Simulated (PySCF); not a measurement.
Polarisability of `CC(C)[Si@H]([NH3+])P`

Species: C3H13NPSi (charge +1).
Cartesian coordinates in Å at the GFN2-xTB level; atoms count from 1:
```xyz
19
C3H13NPSi angstrom
C      0.8430    0.7790   -1.3407
C      1.0016   -0.1325   -0.1201
C      1.9318    0.5222    0.9036
Si    -0.6863   -0.5259    0.6878
N     -1.5334   -1.6292   -0.7094
P     -2.0520    1.2316    0.6227
H      1.8229    1.0312   -1.7391
H      0.2779    0.3002   -2.1376
H      0.3461    1.7105   -1.0731
H      1.4836   -1.0596   -0.4494
H      1.5288    1.4750    1.2388
H      2.9053    0.7101    0.4579
H      2.0756   -0.1151    1.7722
H     -0.5882   -1.5832    1.6987
H     -0.9353   -2.4073   -0.9856
H     -2.4233   -2.0183   -0.4013
H     -1.7158   -1.0677   -1.5413
H     -1.3301    1.9973    1.5291
H     -2.9619    0.7908    1.5795
```

Level: wB97X-D/def2-SVPD (PySCF), static field, nuclei fixed, core orbitals frozen in the response. The polarisability tensor in these axes (au):

```
x   100.31  -3.02  -1.86
y    -3.02  91.86   0.94
z    -1.86   0.94  85.12
```

What are the eigenvalues, a third of the trace, and Δα (Δα² = ½Σ(αi − αj)² over the three pairs)?

Principal values 84.85, 90.91 and 101.54 au; mean 92.43 au = 13.70 Å³ = 15.24 × 10⁻⁴⁰ C²·m²/J; Δα = 14.63 au (16 % of the mean).

Rayleigh depolarisation ratio (linearly polarised light, static tensor)?

ρ = 3Δα²/(45ᾱ² + 4Δα²) = 642.4/(384447 + 856.6) = 0.00167.

In TDDFT the mean static polarisability is Σ f/ω² over all singlet excitations (ω in hartree). How much of it do the 8 lowest give? Their energies (eV) and oscillator strengths: 6.15, 0.0279; 6.68, 0.0171; 6.93, 0.1932; 7.39, 0.0553; 7.51, 0.0614; 7.77, 0.0129; 8.01, 0.0027; 8.12, 0.0086.

They add up to 5.65 au, 6.1 % of the 92.43 au; the largest single term is 2.98 au, from the state at 6.93 eV. Terms in order: 0.55, 0.28, 2.98, 0.75, 0.81, 0.16, 0.03, 0.10 au. Higher excitations give the rest. The strengths listed sum to 0.379.

Directions of the eigenvectors, and the extent of the frame along each?

Largest value along (0.94, -0.31, -0.12), where the nuclei span 5.70 Å; middle along (0.31, 0.95, 0.05), 4.64 Å; least along (0.10, -0.09, 0.99), 4.09 Å. The response follows the extents in order.

Traceless (Buckingham) quadrupole moment about the centre of nuclear charge: eigenvalues?

-14.82, -2.19, 17.01 D·Å. The values depend on the origin, since the species is charged. The electronic extent ⟨r²⟩ about the same centre is 1090 bohr², a root-mean-square distance of 2.15 Å for the 66 electrons.

One conformer (not necessarily the lowest) at the GFN2-xTB geometry, without solvent, vibrations or thermal averaging.

Run time: the TDDFT wB97X-D/def2-SVPD run behind this (19 atoms in its input) needed 90 s (wall time) on one thread of Arm Neoverse N1, with a peak memory of 0.98 GiB. The host was shared with other jobs.
